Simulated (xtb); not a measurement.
xtb input (GFN1-xTB):

```bash
xtb mol.xyz --gfn 1 --opt tight --chrg 0 --uhf 0
```
mol.xyz:
```
7

Mo     0.00647517    -0.00620018    -0.06176619
H     -0.45393104    -0.78603789     1.30334400
H     -0.75473259     0.85253707     1.10732733
H     -0.51341346    -1.59752640    -0.28254492
H     -1.02821628     1.20679091    -0.61801505
H      0.81686423     0.30866156     1.32667834
H      1.66147220     0.27598242    -0.24260968
```

Output:

```
           -------------------------------------------------
          |                Calculation Setup                |
           -------------------------------------------------

           -------------------------------------------------
          |                 G F N 1 - x T B                 |
           -------------------------------------------------

        Reference                      10.1021/acs.jctc.7b00118
      * Hamiltonian:
        H0-scaling (s, p, d)           1.850000    2.250000    2.000000
        zeta-weighting                 0.000000
      * Dispersion:
        s8                             2.400000
        a1                             0.630000
        a2                             5.000000
        s9                             0.000000
      * Repulsion:
        kExp                           1.500000
        rExp                           1.000000
      * Coulomb:
        alpha                          2.000000
        third order                    atomic
        anisotropic                    false
      * Halogen bond correction:
        rad-scale                      1.300000
        damping                        0.440000

          ...................................................
          :                      SETUP                      :
          :.................................................:
          :  # basis functions                  22          :
          :  # atomic orbitals                  21          :
          :  # shells                           15          :
          :  # electrons                        12          :
          :  # halogen bonds                     0          :
          :  max. iterations                   250          :
          :  Hamiltonian                  GFN1-xTB          :
          :  restarted?                      false          :
          :  GBSA solvation                  false          :
          :  PC potential                    false          :
          :  electronic temp.          300.0000000     K    :
          :  accuracy                    1.0000000          :
          :  -> integral cutoff          0.2500000E+02      :
          :  -> integral neglect         0.1000000E-07      :
          :  -> SCF convergence          0.1000000E-05 Eh   :
          :  -> wf. convergence          0.2000000E-04 e    :
          :  Broyden damping             0.4000000          :
          :  net charge                          0          :
          :  unpaired electrons                  0          :
          ...................................................

 iter      E             dE          RMSdq      gap      omega  full diag
   1     -5.2422369 -0.524224E+01  0.693E+00    1.90       0.0  T
   2     -5.2500158 -0.777883E-02  0.407E+00    1.80       1.0  T
   3     -5.2504403 -0.424519E-03  0.536E-01    1.76       1.0  T
   4     -5.2506730 -0.232702E-03  0.414E-02    1.78       1.0  T
   5     -5.2506772 -0.424653E-05  0.129E-02    1.78       2.9  T
   6     -5.2506772 -0.335073E-08  0.114E-03    1.78      33.2  T
   7     -5.2506772 -0.669347E-09  0.652E-07    1.78   57953.1  T
[...]
         :: HOMO-LUMO gap              1.849582706858 eV    ::
         ::.................................................::
         :: SCC energy                -5.325537464266 Eh    ::
         :: -> electrostatic           0.046722823669 Eh    ::
         :: repulsion energy           0.024489443585 Eh    ::
         :: dispersion energy         -0.001492477833 Eh    ::
         :: halogen bond corr.         0.000000000000 Eh    ::
         :: add. restraining           0.000000000000 Eh    ::
         :: total charge               0.000000000000 e     ::
         :::::::::::::::::::::::::::::::::::::::::::::::::::::

           -------------------------------------------------
          |                Property Printout                |
           -------------------------------------------------

    * Orbital Energies and Occupations

         #    Occupation            Energy/Eh            Energy/eV
      -------------------------------------------------------------
         1        2.0000           -0.5744202             -15.6308
         2        2.0000           -0.4876168             -13.2687
         3        2.0000           -0.4794439             -13.0463
         4        2.0000           -0.4794439             -13.0463
         5        2.0000           -0.4324438             -11.7674
         6        2.0000           -0.4324438             -11.7674 (HOMO)
         7                         -0.3644729              -9.9178 (LUMO)
         8                         -0.3512756              -9.5587
         9                         -0.3512756              -9.5587
        10                         -0.0790467              -2.1510
        11                         -0.0629166              -1.7120
        12                         -0.0629166              -1.7120
        13                         -0.0486314              -1.3233
        14                         -0.0486314              -1.3233
        15                         -0.0357583              -0.9730
        16                         -0.0288160              -0.7841
        17                         -0.0288160              -0.7841
       ...                                ...                  ...
        21                          1.2636713              34.3862
      -------------------------------------------------------------
                  HL-Gap            0.0679709 Eh            1.8496 eV
             Fermi-level           -0.3984583 Eh          -10.8426 eV

  Mulliken/CM5 charges         n(s)   n(p)   n(d)
     1Mo    1.03445  0.99172   0.825  1.708  2.433
     2H    -0.17241 -0.16528   1.172  0.000  0.000
     3H    -0.17241 -0.16528   1.172  0.000  0.000
     4H    -0.17241 -0.16529   1.172  0.000  0.000
     5H    -0.17241 -0.16529   1.172  0.000  0.000
     6H    -0.17241 -0.16528   1.172  0.000  0.000
     7H    -0.17241 -0.16529   1.172  0.000  0.000

Wiberg/Mayer (AO) data.
largest (>0.10) Wiberg bond orders for each atom

 ---------------------------------------------------------------------------
     #   Z sym  total        # sym  WBO       # sym  WBO       # sym  WBO
 ---------------------------------------------------------------------------
     1  42 Mo   5.608 --     6 H    0.935     2 H    0.935     3 H    0.935
Note: The following floating-point exceptions are signalling: IEEE_DENORMAL
normal termination of xtb
                             7 H    0.935     4 H    0.935     5 H    0.935
     2   1 H    0.970 --     1 Mo   0.935
     3   1 H    0.970 --     1 Mo   0.935
     4   1 H    0.970 --     1 Mo   0.935
     5   1 H    0.970 --     1 Mo   0.935
     6   1 H    0.970 --     1 Mo   0.935
     7   1 H    0.970 --     1 Mo   0.935
 ---------------------------------------------------------------------------

Topologies differ in total number of bonds
Writing topology from bond orders to xtbtopo.mol

 dipole moment from electron density (au)
     X       Y       Z
  -0.0000   0.0000   0.0001  total (Debye):    0.000

           -------------------------------------------------
          |                Geometry Summary                 |
           -------------------------------------------------

      molecular mass/u    :      102.0074330
   center of mass at/Å    :       -0.0379281       0.0363174       0.3617940
  moments of inertia/u·Å² :        0.1036374E+02   0.1194395E+02   0.1194395E+02
rotational constants/cm⁻¹ :        0.1626597E+01   0.1411395E+01   0.1411395E+01

 * 6 selected distances

     #   Z          #   Z                                           value/Å
     1  42 Mo       2   1 H                                       1.6827521
     1  42 Mo       3   1 H                                       1.6827522
     1  42 Mo       4   1 H                                       1.6828484
     1  42 Mo       5   1 H                                       1.6828484
     1  42 Mo       6   1 H                                       1.6827521 (min)
     1  42 Mo       7   1 H                                       1.6828485 (max)

 * 1 distinct bonds (by element types)

   Z      Z             #   av. dist./Å        max./Å        min./Å
   1 H   42 Mo          6     1.6828003     1.6828485     1.6827521

optimized geometry written to: xtbopt.xyz

           -------------------------------------------------
          | TOTAL ENERGY               -5.302540498514 Eh   |
          | GRADIENT NORM               0.000040652047 Eh/α |
          | HOMO-LUMO GAP               1.849582706858 eV   |
           -------------------------------------------------

------------------------------------------------------------------------
------------------------------------------------------------------------
 total:
 SCF:
 ANC optimizer:
```
